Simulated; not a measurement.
Geometry optimisation, RKS PBE0/STO-3G.

The input (input.yaml):

```yaml
crystal:
  periodic: [false, false, false]
  atoms:
    - { symbol: Si, position_ang: [0.0, 0.0, 0.0] }
    - { symbol: O, position_ang: [0.0, 0.0, 1.68] }
    - { symbol: Si, position_ang: [-1.3147, -0.4067, 2.6436] }
    - { symbol: H, position_ang: [-2.239, -1.2403, 1.8804] }
    - { symbol: H, position_ang: [-0.8506, -1.1432, 3.8157] }
    - { symbol: H, position_ang: [-1.9987, 0.8095, 3.0733] }
    - { symbol: H, position_ang: [1.3768, 0.0, -0.4862] }
    - { symbol: H, position_ang: [-0.6877, 1.1914, -0.4862] }
    - { symbol: "N", position_ang: [-0.8572, -1.4851, -0.6061] }
    - { symbol: C, position_ang: [-1.5991, -2.3398, 0.332] }
    - { symbol: H, position_ang: [-1.2218, -2.1735, 1.3626] }
    - { symbol: H, position_ang: [-2.6791, -2.0872, 0.2887] }
    - { symbol: H, position_ang: [-1.4574, -3.4051, 0.0541] }
    - { symbol: C, position_ang: [-0.8082, -1.8308, -2.034] }
    - { symbol: H, position_ang: [-1.6103, -1.2865, -2.5747] }
    - { symbol: H, position_ang: [0.1794, -1.5432, -2.4511] }
    - { symbol: H, position_ang: [-0.9565, -2.9241, -2.1559] }
basis:
  gaussian: { orbitals: STO-3G }
hamiltonian:
  xc: pbe0
relax:
  f_tol: 0.02
  max_steps: 40
```

Run as:

```bash
$ dft run input.yaml --threads 1 --pin off --max-ram 2048MiB --backend cpu --events-out ev --progress --plain --runs-dir out
```

Task: Where does it end, and by what steps?

Result: It did not converge within its limit. Limits of this set-up: minimal basis. After 39 steps the energy has fallen by 1.609 eV; H11 moved furthest, 2.62 Å.

```
step  energy less start (eV)  largest force component (eV/Å)  accepted
   0                  0.0000                           1.952       yes
   2                 -1.1122                           0.589       yes
   4                 -1.3921                           0.269       yes
   6                 -1.4637                           0.272       yes
   8                 -1.4930                           0.112       yes
  10                 -1.4968                           0.072       yes
  12                 -1.4989                           0.093       yes
  14                 -1.5009                           0.129       yes
  16                 -1.5029                           0.111       yes
  18                 -1.5050                           0.111       yes
  20                 -1.5075                           0.194       yes
  22                 -1.5121                           0.122       yes
  24                 -1.5166                           0.240       yes
  26                 -1.5261                           0.022       yes
  28                 -1.5392                           0.211       yes
  30                 -1.5536                           0.237       yes
  32                 -1.5636                           0.344       yes
  34                 -1.5777                           0.094       yes
  36                 -1.5892                           0.208       yes
  38                 -1.6016                           0.157       yes
  39                 -1.6090                           0.168       yes
```

```xyz
17
Properties=species:S:1:pos:R:3
Si -0.859 0.225 0.008
O 0.120 0.353 1.376
Si -0.318 -0.600 2.716
H 0.080 -1.987 2.571
H 0.378 -0.043 3.853
H -1.746 -0.568 2.980
H -0.132 0.909 -1.044
H -2.163 0.827 0.212
N -1.158 -1.466 -0.347
C -2.529 -1.913 -0.680
H -3.265 -1.370 -0.062
H -2.803 -1.760 -1.749
H -2.638 -2.992 -0.466
C -0.133 -2.214 -1.111
H -0.206 -2.068 -2.211
H 0.877 -1.900 -0.794
H -0.227 -3.297 -0.916
```

Time of the run: 2.7 min on 1 thread of Arm Neoverse V2 (shared host), peak memory 0.16 GiB.
